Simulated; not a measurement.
Program: an electronic-structure code. Geometries: PBE0-D4/def2-TZVP. ΔE: electronic, gas phase. CBS: MP2 limit from def2 TZ/QZ plus the TZ coupled-cluster correction, frozen cores. This one scheme is used for every species. Functionals use def2-TZVPP. For Ge outer-core shells are correlated without core-valence functions, which leaves a few kJ/mol of doubt a bond. Scalar relativity is left out up to krypton. Each species was taken in one conformer, which may not be the lowest.

Consider the substitution at a C–Ge bond: `F[CH2][GeH2][GeH3]` + NH₃ → `NCF` + `[GeH3][GeH3]`.

`F[CH2][GeH2][GeH3]`:

Z-matrix (Å, degrees):
```
C
Ge 1 1.981
F 1 1.387 2 110.0
H 1 1.093 2 110.4 3 -119.5
H 1 1.093 2 111.1 3 119.8
Ge 2 2.421 1 109.5 3 50.7
H 2 1.542 1 107.6 3 171.5
H 2 1.539 1 109.2 3 -70.9
H 6 1.538 2 109.7 1 54.3
H 6 1.535 2 110.5 1 -65.8
H 6 1.537 2 110.3 1 173.8
```

NH₃:

Z-matrix (Å, degrees):
```
N
H 1 1.013
H 1 1.013 2 107.1
H 1 1.013 2 107.1 3 -114.5
```

`NCF`:

```xyz
7

N    -0.027    0.265   -0.853
C    -0.081    0.085    0.537
F     0.370   -1.177    0.961
H     0.914    0.216   -1.218
H    -0.621   -0.379   -1.355
H     0.555    0.817    1.038
H    -1.110    0.172    0.889
```

`[GeH3][GeH3]`:

Z-matrix (Å, degrees):
```
Ge
Ge 1 2.420
H 1 1.537 2 110.3
H 1 1.537 2 110.4 3 120.0
H 1 1.537 2 110.3 3 -120.0
H 2 1.537 1 110.4 3 -179.4
H 2 1.537 1 110.3 3 -59.4
H 2 1.537 1 110.3 3 60.6
```

```json
{"level": "r2SCAN-D4", "ΔE (eV)": "-0.05"}
{"level": "ωB97X-V", "ΔE (eV)": "-0.07"}
{"level": "B2PLYP", "ΔE (eV)": "-0.05"}
{"level": "PBE0", "ΔE (eV)": "-0.09"}
{"level": "SCS-MP2/def2-TZVPP", "ΔE (eV)": "0.00"}
{"level": "CCSD(T)/def2-TZVPP", "ΔE (eV)": "0.00"}
{"level": "HF/CBS(def2)", "ΔE (eV)": "-0.17"}
{"level": "MP2/CBS(def2)", "ΔE (eV)": "0.05"}
```

(1) What does CCSD(T)/CBS give? (Best estimate.)

Largest T1 diagnostic among the species: 0.012.

Answers

(1) The program gave: +0.02 eV. The listed levels differ from it by -0.07, -0.09, -0.07, -0.11, -0.02, -0.02, -0.19, 0.03 eV.

In def2-TZVPP, CCSD(T) changes the Hartree–Fock value by +0.16 eV (the triples alone add +0.01 eV) and MP2 changes it by +0.19 eV. The D4 term adds +0.05 eV with B3LYP and +0.03 eV with PBE0; it sums over pairs of atoms, weighted by their polarisabilities, and B3LYP, whose exchange is more repulsive, gets the larger term.

B3LYP here is the variant with VWN-RPA as its local correlation; programs differ in this.

CCSD(T)/CBS has its own doubt, a few kJ/mol and more with outer-core shells, so smaller differences from it don't rank the levels.

Wall times of runs on species here (4 to 11 atoms): PBE0-D4/def2-TZVPP single point (4 runs), 0.46 to 6 s each on 2 threads; r2SCAN-D4/def2-TZVPP single point (4 runs), 1.4 to 7.5 s each on 2 threads; CCSD(T)/def2-TZVPP single point (4 runs), 1.6 to 13 s each on 2 threads, plus one NVIDIA H100 GPU for 2 of the runs; wB97X-V/def2-TZVPP single point (4 runs), 1.9 to 14 s each on 2 threads; PBE0-D4/def2-TZVP relaxation (4 runs), 2.4 to 24 s each on 2 threads, plus one NVIDIA H100 GPU for one of the runs; PBE0-D4/def2-TZVP vibrational analysis (3 runs), 7.5 s to 1.8 min each on 2 threads. They ran on AMD EPYC 7R13 or Arm Neoverse V2 (where recorded). Some hosts and some GPUs were shared with other jobs. The program was a development build.
